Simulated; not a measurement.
Effect of the nuclear size on the actinium ion Ac2+, [Rn] 7s1. Calculated with a radial shooting solver on a logarithmic mesh with Libxc functionals: Dirac Kohn-Sham, exchange-only LDA, spin-unpolarised, spherical densities, finite nucleus; Fermi nuclear charge, rms radius 5.6697 fm. The rms radius is varied about that value; shifts are against it.

rms radius (fm) = 4.7342: total energy shift (eV) -81.3; density at nucleus (e/bohr^3) 5.303e+06; 1s1/2 shift (meV) -31800; 2s1/2 shift (meV) -5180; 5p1/2 shift (meV) -0.317; 6s1/2 shift (meV) -13.5; 6p1/2 shift (meV) 1.02; 7s1/2 shift (meV) -2.05; 7p1/2 (empty) shift (meV) 0.403
rms radius (fm) = 5.3522: total energy shift (eV) -28.4; density at nucleus (e/bohr^3) 4.973e+06; 1s1/2 shift (meV) -11100; 2s1/2 shift (meV) -1810; 5p1/2 shift (meV) -0.115; 6s1/2 shift (meV) -4.72; 6p1/2 shift (meV) 0.355; 7s1/2 shift (meV) -0.716; 7p1/2 (empty) shift (meV) 0.141
rms radius (fm) = 5.6697: total energy shift (eV) 0; density at nucleus (e/bohr^3) 4.825e+06; 1s1/2 shift (meV) 0.000; 2s1/2 shift (meV) 0.000; 5p1/2 shift (meV) 0.000; 6s1/2 shift (meV) 0.000; 6p1/2 shift (meV) 0.000; 7s1/2 shift (meV) 0.000; 7p1/2 (empty) shift (meV) 0.000
rms radius (fm) = 6.1913: total energy shift (eV) 48.3; density at nucleus (e/bohr^3) 4.608e+06; 1s1/2 shift (meV) 18900; 2s1/2 shift (meV) 3080; 5p1/2 shift (meV) 0.205; 6s1/2 shift (meV) 8.04; 6p1/2 shift (meV) -0.602; 7s1/2 shift (meV) 1.22; 7p1/2 (empty) shift (meV) -0.239
rms radius (fm) = 6.798: total energy shift (eV) 107; density at nucleus (e/bohr^3) 4.387e+06; 1s1/2 shift (meV) 41800; 2s1/2 shift (meV) 6820; 5p1/2 shift (meV) 0.470; 6s1/2 shift (meV) 17.8; 6p1/2 shift (meV) -1.33; 7s1/2 shift (meV) 2.69; 7p1/2 (empty) shift (meV) -0.529

Slopes of the eigenvalues against <r^2> in GHz/fm^2, as finite differences over the two radii next to the reference (eigenvalue slopes, not the field-shift constants of lines): 1s1/2 748000, 2s1/2 122000, 5p1/2 7.99, 6s1/2 319, 6p1/2 -23.9, 7s1/2 48.2, 7p1/2 (empty) -9.47.

Time and hardware: 5 timed runs behind this needed 0.2 s of wall time each, on one thread (processor not recorded).
